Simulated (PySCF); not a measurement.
Ranking problems on computed properties.

Each SMILES stands for a single optimised conformer of the isolated species, non-relativistic unless stated. Electronic properties by PySCF.

Dipoles, sizes and rotational constants follow the conformer. The torsions of the flexible species, by atom-mapped SMILES:
- `[CH3:1][PH:2][CH2:3][CH2:4][P:5]([CH3:6])[CH3:7]`: C1–P2–C3–C4 -74°, P2–C3–C4–P5 -24°, C3–C4–P5–C6 -174°
- `[CH3:1][O:2][c:3]1[cH:4][cH:5][cH:6][c:7]2[c:8]1[C@H:9]([F:10])[CH2:11][O:12]2`: C1–O2–C3–C4 -2°
- `[CH2:1]=[CH:2][CH2:3]/[CH:4]=[C:5](/[Cl:6])[C:7](=[O:8])[OH:9]`: C1–C2–C3–C4 -123°, C2–C3–C4–C5 134°, C4–C5–C7–O8 8°, H–O9–C7–C5 180°
- `[CH:1]#[C:2][c:3]1[cH:4][n:5][c:6]([CH:7]2[CH2:8][CH2:9]2)[cH:10][p:11]1`: N5–C6–C7–C8 35°
- `[CH3:1][CH2:2][SiH:3]([CH2:4][CH3:5])[CH2:6][F:7]`: C1–C2–Si3–C4 -61°, C2–Si3–C4–C5 179°, C2–Si3–C6–F7 -174°
- `[CH3:1][CH2:2][O:3][C:4](=[O:5])[c:6]1[cH:7][cH:8][c:9]([F:10])[cH:11][cH:12]1`: C1–C2–O3–C4 180°, C2–O3–C4–O5 0°, O3–C4–C6–C7 180°
- `[CH2:1]=[CH:2]/[C:3](=[CH:4]\[O:5][CH3:6])[C:7](=[O:8])[Cl:9]`: C1–C2–C3–C4 -179°, C3–C4–O5–C6 177°, C2–C3–C7–O8 4°
- `[CH3:1][C:2]#[C:3][CH2:4][C@H:5]([F:6])[SiH2:7][S:8][CH2:9][CH3:10]`: C3–C4–C5–F6 176°, C4–C5–Si7–S8 -95°, C5–Si7–S8–C9 164°, Si7–S8–C9–C10 70°
- `[CH3:1][C@H:2]([F:3])[CH2:4][CH2:5][CH2:6][SiH3:7]`: C1–C2–C4–C5 -177°, C2–C4–C5–C6 180°, C4–C5–C6–Si7 179°

The conformers of `CS(=O)(=O)C1CCNCC1`, `C#C[P+]1(C)CCC(=O)CC1` and `CC(=O)C(CN)CN` aren't listed.

(1) Rank by smallest rotational constant, highest first (GFN2-xTB).
A. `CPCCP(C)C`
B. `c1c(OC)c2c(OC[C@H]2F)cc1`
C. `CCOC(=O)c1ccc(F)cc1`
D. `C=CC/C=C(/Cl)C(=O)O`
E. `C#CC1=CN=C(C2CC2)C=P1`
F. `CC[SiH](CC)CF`

(2) Give the two extremes of that set in cm⁻¹.

(3) Rank by dipole moment, lowest first (PBE0/pcSseg-1 at GFN2-xTB geometries).
A. `CC[SiH](CC)CF`
B. `CPCCP(C)C`
C. `C=C/C(=C\OC)C(=O)Cl`
D. `CC#CC[C@H](F)[SiH2]SCC`

(4) Give the two extremes of that set in atomic units.

(5) Rank by HOMO–LUMO gap, lowest first (PBE0/pcSseg-1 at GFN2-xTB geometries).
A. `C[C@H](F)CCC[SiH3]`
B. `C=CC/C=C(/Cl)C(=O)O`
C. `CC[SiH](CC)CF`
D. `CS(=O)(=O)C1CCNCC1`
E. `C#Cc1pcc(C#N)c(C)p1`
F. `C#Cc1cnc(C2CC2)cp1`

(6) By how much do the two ends of that ranking differ?

(7) Rank by HOMO energy, highest first (PBE0/pcSseg-1 at GFN2-xTB geometries).
A. `C#C[P+]1(C)CCC(=O)CC1`
B. `CC#CC[C@H](F)[SiH2]SCC`
C. `CS(=O)(=O)C1CCNCC1`
D. `P(C)(C)CCPC`
E. `CC(=O)C(CN)CN`

(8) By how much do the two ends of that ranking differ?

## Answers

(1) A (1.073 GHz), F (0.938 GHz), D (0.628 GHz), B (0.571 GHz), E (0.476 GHz), C (0.375 GHz).

(2) `CCOC(=O)c1ccc(F)cc1`: 0.0125 cm⁻¹; `CPCCP(C)C`: 0.0358 cm⁻¹.

(3) B (1.58 D), A (2.15 D), D (2.59 D), C (5.67 D).

(4) `CPCCP(C)C`: 0.62 au; `C=C/C(=C\OC)C(=O)Cl`: 2.23 au.

(5) E (4.41 eV), F (4.64 eV), B (5.87 eV), D (7.26 eV), C (9.05 eV), A (9.23 eV).

(6) By 4.82 eV, between `C[C@H](F)CCC[SiH3]` and `C#Cc1pcc(C#N)c(C)p1`.

(7) D (-5.74 eV), E (-6.23 eV), C (-6.44 eV), B (-6.71 eV), A (-11.06 eV).

(8) By 5.32 eV, between `CPCCP(C)C` and `C#C[P+]1(C)CCC(=O)CC1`.

Timing: 13 timed runs behind this (PBE0/pcSseg-1 NMR shielding; inputs of 16 to 23 atoms) took 29 s to 2.1 min of wall time each (median 54 s), on one thread of various Arm Neoverse and Intel Xeon processors (where recorded). Some hosts were shared, so the times are rough.
